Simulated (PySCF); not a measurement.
A PySCF script (with the pyscf-properties extension) for the NMR shieldings of `InChI=1S/C5H13GeNS/c1-2-3-4-5-6(7)8/h2,6,8H,1,3-5,7H2/t6-/m1/s1`, on a GFN2-xTB geometry:

```python
import basis_set_exchange as bse
import numpy as np
from pyscf import gto, dft
from pyscf.prop import nmr

atoms = """
C     3.505269    0.868720    0.340609
C     2.557282   -0.026914    0.540342
C     1.675221   -0.570229   -0.539012
C     0.239178   -0.038247   -0.435929
C    -0.477876   -0.499320    0.825289
Ge   -2.405724    0.019227    0.821385
N    -3.152103   -0.716501   -0.682355
S    -2.751340    2.194999    0.586385
H     3.714786    1.261513   -0.641291
H     4.114491    1.246447    1.144029
H     2.371919   -0.406037    1.536691
H     1.653467   -1.661953   -0.476193
H     2.081959   -0.290462   -1.513235
H    -0.321050   -0.379849   -1.310671
H     0.266066    1.054538   -0.460384
H    -0.418455   -1.584705    0.912608
H    -0.004913   -0.075539    1.710416
H    -3.106585   -0.368585    2.129053
H    -3.059477   -1.717522   -0.775819
H    -4.113392   -0.469468   -0.873780
H    -2.377644    2.176829   -0.683905
"""
names = dict.fromkeys(["C", "Ge", "N", "S", "H"], "pcSseg-1")
basis = {el: gto.basis.parse(bse.get_basis(n, elements=[el], fmt="nwchem")) for el, n in names.items()}
mol = gto.M(atom=atoms, basis=basis, charge=0, verbose=0)
mf = dft.RKS(mol, xc="PBE0")
mf.grids.level = 2
mf.grids.alignment = dft.numint.BLKSIZE   # the property module wants whole blocks of grid points
mf.conv_tol = 1e-9
mf.kernel()

calc = nmr.RKS(mf)   # GIAO
C = mf.mo_coeff
Co = C[:, mf.mo_occ > 0]
resp = mf.gen_response(singlet=True, hermi=2)
def vind(x):   # induced exchange potential for any number of trial vectors
    d = np.einsum("pi,xij,qj->xpq", C, 2 * x.reshape(-1, C.shape[1], Co.shape[1]), Co, optimize=True)
    return np.einsum("xpq,pi,qj->xij", resp(d - d.transpose(0, 2, 1)), C, Co, optimize=True).ravel()
mo1, _ = nmr.rhf.solve_mo1(calc, with_cphf=vind)
sigma = calc.kernel(mo1)
for i, s in enumerate(sigma):   # ppm
    print("%2d %-2s %9.2f" % (i, mol.atom_pure_symbol(i), np.trace(s) / 3))
```

Task: What does it print?

Result: 
```
 0 C      64.44
 1 C      39.80
 2 C     144.89
 3 C     158.96
 4 C     163.45
 5 Ge   1296.68
 6 N     251.00
 7 S     750.25
 8 H      26.27
 9 H      26.36
10 H      25.21
11 H      29.73
12 H      29.35
13 H      29.68
14 H      30.32
15 H      31.01
16 H      30.41
17 H      25.76
18 H      31.98
19 H      31.55
20 H      31.64
```

These numbers come from an equivalent density-fitted implementation of the same equations, which agrees with the script to about 0.01 ppm for H and up to a few tenths of a ppm for heavy atoms, so last digits may differ.

Relativistic effects, spin–orbit coupling among them, are left out; they matter for Ge and for the light atoms bonded to it.

Size and cost of the density-fitted run: 232 basis functions, 98 s wall time on 1 thread of an Arm Neoverse N1, shared host; peak memory 1 GiB.
